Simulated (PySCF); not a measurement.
Ligand exchange on a metal centre used in film growth or etching (Ti CH3-Br). All species are isolated molecules in the gas phase. One relaxed conformer stands for each flexible species; it need not be the lowest.

The HOMO–LUMO gap from two functionals at the same geometries (PBE-D3(BJ)/def2-SVP), both in PySCF: PBE-D3(BJ)/def2-TZVP and B3LYP-D3(BJ)/def2-TZVP. B3LYP has the VWN-RPA correlation part, as in Gaussian. 

```
species                                      PBE-D3(BJ)/def2-TZVP (eV)  B3LYP-D3(BJ)/def2-TZVP (eV)
-------------------------------------------  -------------------------  ---------------------------
0 of 4 CH3 replaced by Br ([Ti(CH3)4])                            3.49                         5.63
1 of 4 CH3 replaced by Br ([Ti(CH3)3(Br)])                        3.30                         5.39
2 of 4 CH3 replaced by Br ([Ti(CH3)2(Br)2])                       3.21                         5.27
3 of 4 CH3 replaced by Br ([Ti(CH3)(Br)3])                        3.17                         4.86
4 of 4 CH3 replaced by Br ([Ti(Br)4])                             3.00                         4.51
```

Over these rows, drawn at random from the members with no instability flagged (it was tested for open shells, ions and some series alone), PBE minus B3LYP-D3(BJ): mean -1.90 eV, from -2.14 eV to -1.51 eV.
